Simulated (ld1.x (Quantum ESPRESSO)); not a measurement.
**PBE TM dataset for francium (Fr), scalar-relativistic all-electron reference.**

ld1.x (Quantum ESPRESSO) 7.5 input, shortened:

```
&input
   title='Fr', zed=87., rel=1, dft='PBE', iswitch=3,
   config='[Rn] 6d0 7s0 7p1'
 /
 &inputp
   pseudotype=2, tm=.true., lloc=2,
   nlcc=.false.
 /
3
7S  1  0   0.00   0.00  4.20  4.20  0.0
7P  2  1   1.00   0.00  4.20  4.20  0.0
6D  3  2   0.00   0.00  4.20  4.20  0.0
 &test
   configts(1)='6d0 7s0 7p1'
 /
```

All-electron outer shells of the reference configuration (PBE, scalar-relativistic, ld1.x):

| shell | level (eV) | outermost node (bohr) | outermost maximum (bohr) |
| --- | --- | --- | --- |
| 6s | -29.94 | 0.88 | 1.58 |
| 6p | -13.64 | 1.01 | 1.93 |
| 7s | -2.93 | 2.11 | 4.41 |
| 7p | -1.27 | 2.77 | 7.09 |
| 6d | -1.01 | 1.28 | 3.70 |

Results:

- Cutoffs needed: 6 Ry and 8 Ry (the cutoffs (Ry, on a coarse ladder) from which the occupation-weighted sum of valence levels, in a spherical-Bessel basis at the reference potential, stays within 10 and 1 mRy of its value at 400 Ry)
- Ghost test: ghost state, extra bound levels that the all-electron valence spectrum of the same l lacks: s at -4.0 eV; a true bound ghost makes a file unfit for plane-wave use (spherical-Bessel basis up to 400 Ry, 20 bohr box)
- Configuration tests: 3 of 4 tests not solved or not reliable; not counted: 6d0 7s1 7p0 (solver errors, printed error -1.8 eV); 6d0 7s0.5 7p0 (solver errors, printed error -418 meV); 6d0.5 7s0.5 7p0 (pseudo-atom not self-consistent, printed error -1.7 eV)

Generation and tests took about 2.5 s on one core of a shared server CPU.
